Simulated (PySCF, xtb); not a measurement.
One start, two levels: Bi(CH3)2, start shape: linear.

```xyz
9

Bi     0.0000     0.0000     0.0000
C      0.6779     1.4370     1.5126
H      0.8446     0.9195     2.4573
H      1.6082     1.9000     1.1835
H     -0.0817     2.2066     1.6496
C     -0.6779    -1.4370    -1.5126
H     -0.8446    -0.9195    -2.4573
H      0.0817    -2.2066    -1.6496
H     -1.6082    -1.9000    -1.1835
```
Charge 0, spin multiplicity 2.

With GFN2-xTB (xtb) the first stationary point (minimum) lies 411.8 kJ/mol below the start; the intended bonds are there, in a shape that is bent, 92°; point group C2 (close to C2v).

### Question
What does B3LYP-D3(BJ)/def2-SVP with def2 ECPs, unrestricted, density fitting in PySCF give from the same start?

### Answer
The same connectivity: the first stationary point (saddle of order 3, 211i, 211i, 204i cm⁻¹ (smaller imaginary values count as noise); D3d, linear, probably held by the symmetry of the start) lies 104.9 kJ/mol below the start; after following the imaginary mode down by a further 216.6 kJ/mol, the intended bonds are there, in a shape that is bent, 92°; point group C2v.
Bonds (Å): Bi1–C2 2.304, Bi1–C6 2.304, C2–H3 1.100, C2–H4 1.100, C2–H5 1.099, C6–H7 1.100, C6–H8 1.100, C6–H9 1.099; angles (°): C2–Bi1–C6 91.6, Bi1–C2–H3 109.0, Bi1–C2–H4 109.0, Bi1–C2–H5 109.7, H3–C2–H4 109.5, H3–C2–H5 109.8, H4–C2–H5 109.8, Bi1–C6–H7 109.0, Bi1–C6–H8 109.0, Bi1–C6–H9 109.7, H7–C6–H8 109.5, H7–C6–H9 109.8, H8–C6–H9 109.8. Spin–orbit coupling is left out, which matters for heavy atoms.
GFN2-xTB: This xTB method has no spin polarisation; the multiplicity only sets the occupations.
B3LYP-D3(BJ): <S²> = 0.75.
B3LYP-D3(BJ): At the first point: <S²> is 1.80 against 0.75 for a pure state, so the energy is that of a mixture of spin states. Bonds are judged by distance (1.2 times the sum of covalent radii, 1.32 for bridging hydrogen, 1.5 where pieces are held stiffly; atoms across a flat four-ring of two O, N, S or halogen bridges, and doubly bridged s-block atoms, are not joined).
